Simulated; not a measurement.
Reaction (cleavage of the Ge–B bond): `C[B](Cl)[GeH3]` + `O=C[SeH]` → `O=C[Se][GeH3]` + `CBCl`

Computed with an electronic-structure code on PBE0-D4/def2-TZVP structures; ΔE is electronic, products minus reactants. CBS: MP2 limit from def2 TZ/QZ plus the TZ coupled-cluster correction, frozen cores. Functionals use def2-TZVPP. B3LYP here is the variant with VWN-RPA as its local correlation; programs differ in this. For Ge, Se outer-core shells are correlated without core-valence functions, which leaves a few kJ/mol of doubt a bond. Scalar relativity is left out up to krypton. Each species was taken in one conformer, which may not be the lowest.

Problem. Is it downhill or uphill in electronic energy at CCSD(T)/CBS, and by how much? (Best estimate.)

Solution. The program gave: Downhill: ΔE = -0.78 eV.

Problem. What do these levels give: PBE-D4, PBE0-D4, B3LYP-D4, ωB97X-V, ωB97M-V, B2PLYP, r2SCAN, PBE0, MP2/def2-TZVPP, SCS-MP2/def2-TZVPP, CCSD/def2-TZVPP, MP2/CBS(def2)? (An estimate is asked.)

Solution. The program gave: PBE-D4 -0.71, PBE0-D4 -0.75, B3LYP-D4 -0.79, ωB97X-V -0.78, ωB97M-V -0.80, B2PLYP -0.81, r2SCAN -0.76, PBE0 -0.75, MP2/def2-TZVPP -0.84, SCS-MP2/def2-TZVPP -0.84, CCSD/def2-TZVPP -0.77, MP2/CBS(def2) -0.85 eV.

Largest T1 diagnostic among the species: 0.015.

In def2-TZVPP, CCSD(T) changes the Hartree–Fock value by +0.15 eV (the triples alone add +0.00 eV) and MP2 changes it by +0.07 eV. From PBE to PBE0 (25 % exact exchange), in def2-TZVPP and without D4, ΔE moves by −0.05 eV.

Wall-clock times of runs on species here (5 to 10 atoms): PBE-D4/def2-TZVPP single point (4 runs), 1.8 to 2.8 s each; wB97X-V/def2-TZVPP single point (4 runs), 5 to 8.5 s each; wB97M-V/def2-TZVPP single point (4 runs), 6.5 to 12 s each; CCSD(T)/def2-TZVPP single point (4 runs), 13 s to 2.7 min each. They ran on 2 to 4 threads of various Arm Neoverse processors (where recorded). Some hosts were shared with other jobs. The program was a development build.
